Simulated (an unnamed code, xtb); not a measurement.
## AlGaH3N: which of two structures lies lower

We compare a, `[AlH2][NH][Ga]`, a singlet, with b, a singlet given by its coordinates. Both are isolated molecules in the gas phase, relaxed with B3LYP-D3(BJ)/def2-SVP; the shapes shown needn't be the lowest conformers.

a (Å):

```xyz
6

Al    0.9269   -0.3289    1.1163
Ga    1.4504    2.9144    1.7010
N     0.9552    1.1306    2.1582
H     0.4803   -1.7389    1.6870
H     1.3715   -0.1211   -0.3924
H     0.6683    1.0010    3.1337
```

b (Å):

```yaml
atoms:
  - { symbol: Al, position_ang: [1.2945, 0.4446, 2.2971] }
  - { symbol: Ga, position_ang: [0.6707, 2.8219, 3.5949] }
  - { symbol: N, position_ang: [0.6839, 0.1645, 0.6319] }
  - { symbol: H, position_ang: [0.8615, -0.6731, 0.0814] }
  - { symbol: H, position_ang: [0.1118, 0.8063, 0.0902] }
  - { symbol: H, position_ang: [2.1645, -0.8117, 2.8045] }
```

Close contacts (Å): Al1–Ga2 2.78, Al1–N3 1.80, Al1–H6 1.61, N3–H4 1.02, N3–H5 1.02.

Q: Estimate E(b) − E(a) at the level CCSD(T)/def2-TZVPP.

A: Calculated at CCSD(T)/def2-TZVPP: E(b) − E(a) = +1.007 eV, so structure a lies lower.

How the difference moves with the method:

| level | geometry | E(b) − E(a) (eV) | departure from the last row (eV) | job, with rough time for the two |
| --- | --- | --- | --- | --- |
| B3LYP-D3(BJ)/def2-SVP | B3LYP-D3(BJ)/def2-SVP | +1.033 | +0.026 | optimisation, 38 s |
| HF/def2-TZVPP | B3LYP-D3(BJ)/def2-SVP | +0.927 | −0.080 | part of the CCSD(T) run |
| MP2/def2-TZVPP | B3LYP-D3(BJ)/def2-SVP | +1.168 | +0.161 | part of the CCSD(T) run |
| CCSD(T)/def2-TZVPP | B3LYP-D3(BJ)/def2-SVP | +1.007 |  | single point, 20 s |

The levels shown agree on the order. The largest departure from CCSD(T)/def2-TZVPP is that of MP2/def2-TZVPP, 0.161 eV. Levels run at GFN2-xTB geometries aren't shown.

With harmonic frequencies from B3LYP-D3(BJ)/def2-SVP (ideal gas, rigid rotor, one conformer each, 298.15 K, 1 atm): on the last row, ΔE + ΔZPE = +1.115, ΔH = +1.125, ΔG = +1.088 eV.

The correlated steps freeze 15 core orbitals; the filled d shell of Ga is correlated, in a basis made for valence electrons. Codes used: unnamed code; the last row on 2 threads of Intel(R) Xeon(R) 6975P-C (Granite Rapids) on a shared host.
